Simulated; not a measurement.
Zr24+, configuration [Ne] 3s2 3p4 (the NIST ground configuration).

Calculated with a radial shooting solver on a logarithmic mesh with Libxc functionals: Dirac Kohn-Sham, LDA (Slater exchange, Perdew-Wang correlation), spin-unpolarised, spherical densities, finite nucleus; open shells are shared between the two j in proportion to 2j + 1; Fermi nuclear charge, rms radius 4.2694 fm.

Energy parts (eV):
| part | energy |
|---|---|
| total | -87634.368 |
| kinetic | 90882.547 |
| electron-nucleus | -193163.649 |
| Hartree | 16697.378 |
| exchange-correlation | -2050.644 |

Orbitals (lengths in bohr, moments of r in powers of bohr; <r^-3> diverges for s and p1/2):
1s1/2: occ. 2; eigenvalue (eV) -18869.99; small-component weight 2.12e-02
2s1/2: occ. 2; eigenvalue (eV) -3515.670; small-component weight 4.39e-03
2p1/2: occ. 2; eigenvalue (eV) -3318.029; small-component weight 4.37e-03
2p3/2: occ. 4; eigenvalue (eV) -3230.714; <r^-3> 2070; small-component weight 4.25e-03
3s1/2: occ. 2; eigenvalue (eV) -1267.854; small-component weight 1.52e-03
3p1/2: occ. 1.33333; eigenvalue (eV) -1198.725; small-component weight 1.48e-03
3p3/2: occ. 2.66667; eigenvalue (eV) -1179.045; <r^-3> 472.8; small-component weight 1.45e-03

The highest occupied level is 3p3/2 at -1179.0 eV. The electron density at the nucleus is 7.478e+04 e/bohr^3.

The calculation behind this took 0.06 s on one thread (processor not recorded).
